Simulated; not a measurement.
A set of 12 reactions (ligand exchange), with CCSD(T)/CBS values in kJ/mol:

```tsv
reaction	ΔE
`C#CCC[SiH3]` + `[SiH3]S[SiH2]S` → `[SiH3]S[SiH2]S[SiH3]` + `C#CCC`	-81.3
`F[Si@@H](Cl)[Si@@H](F)Cl` + HCl → `F[SiH](Cl)Cl` + `F[SiH2]Cl`	-120.5
`C[NH][AlH][NH2]` + H₂Se → `[NH2][AlH][SeH]` + CH₃NH₂	-38.3
`C[CH2][AlH][TeH]` + `N[AsH2]` → `N[AsH][TeH]` + `C[CH2][AlH2]`	70.4
`N[SiH2][CH2][GeH3]` + HCl → `[Cl][GeH3]` + `C[SiH2]N`	-73.4
`OB(O)[O][GeH3]` + `CC[TeH]` → `CC[Te]B(O)O` + `[OH][GeH3]`	91.5
`N=[CH][GaH][NH2]` + `CC(O)F` → `CC(F)[O][GaH][NH2]` + `C=N`	-79.2
`[SiH3][N]([SiH3])[GaH2]` + NH₃ → `[NH2][GaH2]` + `[SiH3]N[SiH3]`	13.6
`N[SiH2]S[SiH2]N` + `[NH2][GeH2][NH2]` → `N[SiH2][NH][GeH2][NH2]` + `N[SiH2]S`	4.4
`F[SiH2]C[SiH2]Cl` + PH₃ → `F[SiH2]P` + `C[SiH2]Cl`	-8.3
`[CH3][Mg][OH]` + CH₃OH → `C[O][Mg][OH]` + CH₄	-130.4
`N[Si](F)([SiH3])S` + `[OH][Al]([OH])[OH]` → `[OH][Al]([OH])[O][SiH3]` + `N[SiH](F)S`	-114.3
```

Calculated with an electronic-structure code (gas phase, PBE0-D4/def2-TZVP geometries, no zero-point term in ΔE). CCSD(T)/CBS is the MP2 limit (def2-TZVPP, def2-QZVPP) plus CCSD(T) − MP2 in def2-TZVPP, frozen cores. This one scheme is used for every species. Functionals use def2-TZVPP. B3LYP here is the variant with VWN-RPA as its local correlation; programs differ in this. Elements past krypton have def2 core potentials. For As, Ga, Ge, Mg, Se, Te outer-core shells are correlated without core-valence functions, which leaves a few kJ/mol of doubt a bond. Scalar relativity is left out up to krypton. Each species was taken in one conformer, which may not be the lowest.

(1) Give the mean, mean absolute and largest difference (level minus CCSD(T)/CBS, kJ/mol) for: r2SCAN-D4, PBE0-D4, B3LYP-D4, ωB97X-V, B2PLYP, PBE, r2SCAN, PBE0, MP2/def2-TZVPP, CCSD/def2-TZVPP, HF/def2-QZVPP, SCS-MP2/def2-QZVPP, MP2/CBS(def2), CCSD/CBS(def2). (An estimate is asked.)

The largest T1 diagnostic in the set is 0.014, for `[NH2][GaH2]` (customary mark 0.02).

CCSD(T)/CBS is a level of theory with its own doubt, and the functionals carry their triple-zeta basis error, so these figures describe this set and don't rank the functionals.

Answers

(1) The calculation gave: 
| level | mean | mean absolute | largest |
| --- | --- | --- | --- |
| r2SCAN-D4 | -1.2 | 3.8 | -9.3 |
| PBE0-D4 | 1.8 | 6.3 | 18.0 |
| B3LYP-D4 | -0.8 | 4.8 | -13.1 |
| ωB97X-V | -0.4 | 3.0 | -8.9 |
| B2PLYP | -2.9 | 5.4 | -12.4 |
| PBE | 1.8 | 10.5 | 25.6 |
| r2SCAN | -1.6 | 3.9 | -11.1 |
| PBE0 | 0.5 | 6.7 | 14.7 |
| MP2/def2-TZVPP | -1.7 | 3.8 | -9.2 |
| CCSD/def2-TZVPP | 0.5 | 4.2 | 11.2 |
| HF/def2-QZVPP | -8.6 | 15.9 | -37.1 |
| SCS-MP2/def2-QZVPP | -3.5 | 4.6 | -13.9 |
| MP2/CBS(def2) | -3.0 | 4.0 | -9.8 |
| CCSD/CBS(def2) | -0.8 | 2.3 | 5.8 |

Wall times of runs on species here (2 to 14 atoms): PBE0-D4/def2-TZVPP single point (47 runs), 0.2 to 10 s each on 2 to 4 threads, plus one NVIDIA H100 GPU for 5 of the runs; wB97X-V/def2-TZVPP single point (47 runs), 0.6 to 18 s each on 2 to 4 threads, plus one NVIDIA H100 GPU for 5 of the runs; CCSD(T)/def2-QZVPP single point (14 runs), 0.95 to 87 s each on 2 to 4 threads, plus one NVIDIA H100 GPU for 5 of the runs; PBE0-D4/def2-TZVP vibrational analysis (37 runs), 1.5 s to 3.9 min each on 2 to 4 threads, plus one NVIDIA H100 GPU for 2 of the runs. They ran on various AMD EPYC, Arm Neoverse and Intel Xeon processors (where recorded). Some hosts and some GPUs were shared, so the times are rough. The program was a development build.
